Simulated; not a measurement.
Species: Rg. Configuration: [Hg] 5f14 6p5 6d10 7s1 7d1 (a chosen configuration; the ground configuration is not known).

All-electron calculation, Dirac Kohn-Sham, PBE, spin-unpolarised, spherical densities, point nucleus; open shells are shared between the two j in proportion to 2j + 1. Program: a radial shooting solver on a logarithmic mesh with Libxc functionals.

Energy parts (hartree):
part                        energy
total                  -46344.1190
kinetic                 67038.5174
electron-nucleus      -129208.8747
Hartree                 16519.0049
exchange-correlation     -692.7666

Orbitals (lengths in bohr, moments of r in powers of bohr):
| orbital | occ. | eigenvalue (hartree) | <1/r> | <r^4> | small-component weight |
|---|---|---|---|---|---|
| 1s1/2 | 2 | -6915.245 | 187.5 | 6.451e-08 | 2.04e-01 |
| 2s1/2 | 2 | -1399.195 | 49.94 | 7.801e-06 | 5.02e-02 |
| 2p1/2 | 2 | -1354.345 | 49.51 | 4.151e-06 | 5.03e-02 |
| 2p3/2 | 4 | -973.7522 | 28.44 | 0.00001223 | 3.81e-02 |
| 3s1/2 | 2 | -373.5863 | 17.40 | 0.0002823 | 1.76e-02 |
| 3p1/2 | 2 | -353.8229 | 17.19 | 0.0002310 | 1.75e-02 |
| 3p3/2 | 4 | -261.9516 | 11.57 | 0.0005031 | 1.39e-02 |
| 3d3/2 | 4 | -234.2912 | 11.47 | 0.0003032 | 1.38e-02 |
| 3d5/2 | 6 | -218.5189 | 10.64 | 0.0003691 | 1.30e-02 |
| 4s1/2 | 2 | -106.1309 | 7.361 | 0.005331 | 6.82e-03 |
| 4p1/2 | 2 | -96.89484 | 7.208 | 0.005202 | 6.70e-03 |
| 4p3/2 | 4 | -70.82936 | 5.302 | 0.01016 | 5.30e-03 |
| 4d3/2 | 4 | -57.42361 | 5.134 | 0.009661 | 5.07e-03 |
| 4d5/2 | 6 | -53.20229 | 4.836 | 0.01135 | 4.78e-03 |
| 4f5/2 | 6 | -35.59809 | 4.621 | 0.009374 | 4.43e-03 |
| 4f7/2 | 8 | -34.36166 | 4.510 | 0.01010 | 4.31e-03 |
| 5s1/2 | 2 | -27.34098 | 3.379 | 0.07819 | 2.56e-03 |
| 5p1/2 | 2 | -23.32651 | 3.250 | 0.08666 | 2.44e-03 |
| 5p3/2 | 4 | -15.93499 | 2.513 | 0.1686 | 1.87e-03 |
| 5d3/2 | 4 | -10.36038 | 2.309 | 0.2261 | 1.63e-03 |
| 5d5/2 | 6 | -9.31528 | 2.186 | 0.2684 | 1.52e-03 |
| 5f5/2 | 6 | -2.78115 | 1.805 | 0.6192 | 1.09e-03 |
| 5f7/2 | 8 | -2.56630 | 1.758 | 0.6858 | 1.04e-03 |
| 6s1/2 | 2 | -5.00258 | 1.489 | 1.403 | 7.49e-04 |
| 6p1/2 | 1.66667 | -3.59957 | 1.366 | 1.928 | 6.49e-04 |
| 6p3/2 | 3.33333 | -2.09696 | 1.047 | 4.555 | 4.31e-04 |
| 6d3/2 | 4 | -0.58510 | 0.7792 | 17.49 | 2.41e-04 |
| 6d5/2 | 6 | -0.47170 | 0.7194 | 24.47 | 2.07e-04 |
| 7s1/2 | 1 | -0.53529 | 0.5405 | 61.99 | 1.16e-04 |
| 7p1/2 | 0 | -0.26303 | 0.4288 | 168.7 | 7.11e-05 |
| 7p3/2 | 0 | -0.14397 | 0.3078 | 643.4 | 3.59e-05 |
| 7d3/2 | 0.4 | -0.02701 | 0.1163 | 21600 | 3.41e-06 |
| 7d5/2 | 0.6 | -0.02606 | 0.1127 | 23460 | 3.31e-06 |

The highest occupied level is 7d5/2 at -0.709 eV. The configuration is held as typed, so some empty levels lie below it. The density falls to 0.001 e/bohr^3 at r = 4.10 bohr.

The run behind this took 0.37 s (wall time) on one thread (processor not recorded).
